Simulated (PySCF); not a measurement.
Geometry:
```csv
atom,x (Å),y (Å),z (Å)
Cu1,0.021,-0.038,-2.515
C2,0.020,-0.021,-0.617
N3,-0.807,0.653,0.214
C4,-0.522,0.435,1.543
C5,0.535,-0.420,1.561
N6,0.836,-0.673,0.241
H7,-1.545,1.253,-0.131
H8,-1.081,0.890,2.355
H9,1.083,-0.857,2.391
H10,1.580,-1.279,-0.079
I11,-0.021,-0.028,-4.932
```

Isolated molecule, one conformer, scalar relativity only through the core potential, equivalent nuclei averaged. σ from GIAO-B3LYP/pcSseg-1 (pcSseg-2 on Cu, def2-TZVP on I); PBE0-D3(BJ)/def2-SVP structure; PySCF 2.14.0 with density-fitted response routines.

References, each an isolated molecule treated in the same way: $^{13}$C (179.24 ppm) and $^{1}$H (31.38 ppm) vs TMS; $^{15}$N (263.54 ppm) against NH3.

```
 atoms   nucleus  count  δ (ppm)
 N3/N6  $^{15}$N      2    205.2
H7/H10   $^{1}$H      2     8.52
 H8/H9   $^{1}$H      2     6.89
    C2  $^{13}$C      1        ?
 C4/C5  $^{13}$C      2        ?
```

Task: Estimate the values marked ?.

Result: 
- C2: 179.6 ppm, carbon bonded to Cu, 2 N
- C4/C5: 120.8 ppm, carbon bonded to C, N, H

I is described by an effective core potential, so it has no shielding of its own here; spin–orbit effects on the atoms bonded to it, which can be large, are absent, and the values of these neighbours are rough. The OH or NH signal is concentration- and solvent-dependent in practice; the value given is the gas-phase one. Shifts are as computed, not scaled to solution data. Of 1211 compounds with measured shifts, 218 miss one by over three times the rms of a fit or turn the order of signals round; such compounds aren't used in these exercises. Experimental scales use liquid or dissolved standards, which lie at an offset from isolated NH3 (liquid NH3: subtract about 20 ppm). Unscaled 15N shifts of sp2 nitrogen come out 20 to 40 ppm too high even then.

Time and hardware: the PySCF run behind this (11 atoms in its input) took 45 s of wall time on one thread of Arm Neoverse V1, with a peak memory of 1.2 GiB. The host was shared with other jobs.
